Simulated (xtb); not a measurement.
xtb input:

```bash
xtb mol.xyz --gfnff --opt tight --chrg 0 --uhf 0
```
mol.xyz:
```
3

Ge    -0.00794673     0.00413188     0.72662065
Cl     1.09912663     1.29182120    -0.67930737
Cl    -1.08416808    -1.29959887    -0.68844914
```

Task: Which total energy does the run end on?

Result: -0.10151 Eh (GFN-FF).
